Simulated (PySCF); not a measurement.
Field gradients from PBE0/pcSseg-1 densities (PySCF, non-relativistic) at GFN2-xTB geometries, isolated species, one conformer each; χzz is the principal value of largest magnitude, with Q(14N) = 0.02044 b, Q(17O) = −0.0256 b. GFN2-xTB bond lengths can be off by several hundredths of an ångström, more for odd bonds, and the gradients follow them. With so small a basis the couplings can be 20 % off.

**Question.** Rank these 14N sites by the size of the quadrupole coupling, smallest first.
A. The secondary amine nitrogen of `CNC(C)(C)[SiH2][SiH2]F`
B. The nitrogen bridging silicon atoms of `O=C(C#CCN([SiH3])[SiH3])[SiH2]O`
C. The silicon-bound nitrogen of `CN(C)[Si@H]([SiH3])CCF`
D. The nitrogen bridging silicon atoms of `O=C(O)C#CC[SiH2]N([SiH3])[SiH3]`
E. N2 (C=N nitrogen) in `[CH2:1]=[N:2][Si@@H:3]([F:4])[C@@H:5]([SiH3:6])[CH2:7][NH:8][CH3:9]`

**Answer.** D (2.954 MHz), B (4.154 MHz), E (4.984 MHz), C (5.216 MHz), A (5.716 MHz).

**Question.** Rank these 17O sites by the size of the quadrupole coupling, smallest first.
A. O1 (carbonyl oxygen) in `[O:1]=[C:2]([C:3]#[C:4][CH2:5][N:6]([SiH3:7])[SiH3:8])[SiH2:9][OH:10]`
B. O3 (acid hydroxyl oxygen) in `[O:1]=[C:2]([OH:3])[C:4]#[C:5][CH2:6][SiH2:7][N:8]([SiH3:9])[SiH3:10]`
C. The silyl ether oxygen of `C[Si](C)(C)OC[SiH](N)N`

**Answer.** B (9.950 MHz), C (10.44 MHz), A (12.61 MHz).

All sites together:

| nucleus | site | Vzz (au) | η | χzz (MHz) |
| --- | --- | --- | --- | --- |
| 14N | N2 (C=N nitrogen) in [CH2:1]=[N:2][Si@@H:3]([F:4])[C@@H:5]([SiH3:6])[CH2:7][NH:8][CH3:9] | -1.038 | 0.80 | -4.984 |
| 14N | the silicon-bound nitrogen of CN(C)[Si@H]([SiH3])CCF | -1.086 | 0.37 | -5.216 |
| 14N | the nitrogen bridging silicon atoms of O=C(C#CCN([SiH3])[SiH3])[SiH2]O | -0.865 | 0.70 | -4.154 |
| 14N | the secondary amine nitrogen of CNC(C)(C)[SiH2][SiH2]F | -1.190 | 0.09 | -5.716 |
| 14N | the nitrogen bridging silicon atoms of O=C(O)C#CC[SiH2]N([SiH3])[SiH3] | -0.615 | 0.10 | -2.954 |
| 17O | the silyl ether oxygen of C[Si](C)(C)OC[SiH](N)N | 1.736 | 0.37 | -10.44 |
| 17O | O1 (carbonyl oxygen) in [O:1]=[C:2]([C:3]#[C:4][CH2:5][N:6]([SiH3:7])[SiH3:8])[SiH2:9][OH:10] | -2.097 | 0.46 | 12.61 |
| 17O | O3 (acid hydroxyl oxygen) in [O:1]=[C:2]([OH:3])[C:4]#[C:5][CH2:6][SiH2:7][N:8]([SiH3:9])[SiH3:10] | 1.654 | 0.50 | -9.950 |

Cost: 6 timed runs behind this (PBE0/pcSseg-1 NMR shielding; inputs of 21 to 25 atoms) took 44 s to 2.2 min of wall time each (median 1.7 min), on one thread of Arm Neoverse N1 or Arm Neoverse V1. The hosts were shared with other jobs.
